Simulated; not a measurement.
Ideal-gas functions of CH4FNSi, SMILES `N=C(F)[SiH3]` at 298.15 K and 1 bar, from a frequency run at PBE0-D4/def2-TZVP.

Molar mass 77.13 g/mol, point group Cs (symmetry number 1), electronic degeneracy 1, moments of inertia 50.199, 116.148, 160.391 u Å². Harmonic wavenumbers (cm⁻¹, unscaled): 106, 222, 381, 432, 647, 698, 723, 902, 906, 934, 939, 1007, 1275, 1751, 2243, 2257, 2259, 3543.

Use S(trans) = R[1.5 ln M + 2.5 ln T − 1.1517]; rotational temperatures θ = 24.2544 K / I; S(rot) = R[ln(√π/σ · √(T³/θAθBθC)) + 1.5]; for each mode x = 1.438777 ν̃/T, S = R[x/(eˣ − 1) − ln(1 − e⁻ˣ)] and H = RT x/(eˣ − 1); 1 cm⁻¹ = 0.0119627 kJ/mol; R = 8.31446 J/(mol·K).

Problem. By hand: the entropy, in J/(mol·K).

Solution. Translation 163.1. Rotation: θ = 0.4832, 0.2088, 0.1512 K, giving 105.7. Vibration, mode by mode: 13.98, 8.13, 4.33, 3.57, 1.57, 1.29, 1.17, 0.58, 0.57, 0.51, 0.50, 0.38, 0.13, 0.02, 0.00, 0.00, 0.00, 0.00, in all 36.7. Electronic 0.0. Sum 305.5 J/(mol·K).

Problem. By hand: H − E and G − E in kJ/mol, counted from the electronic energy.

Solution. Zero-point energy ½ × 21225 × 0.0119627 = 127.0; thermal vibration 6.5; translation, rotation and pV give 4 RT = 9.9. H − E = 143.4 kJ/mol, and G − E = 143.4 − 298.15 × 305.5/1000 = 52.3 kJ/mol.

Vibration gives 12 % of the entropy, 14.0 J/(mol·K) of it from the mode under 150 cm⁻¹: soft modes count most, and the harmonic formula is weakest for them. The sum counts one conformer and one mirror image; others add a mixing term.

Wall times of runs on this molecule (8 atoms): PBE0-D4/def2-TZVP relaxation, 19 s; PBE0-D4/def2-TZVP vibrational analysis, 77 s. They ran on 2 threads of Arm Neoverse V2. The hosts were shared with other jobs. The program was a development build.
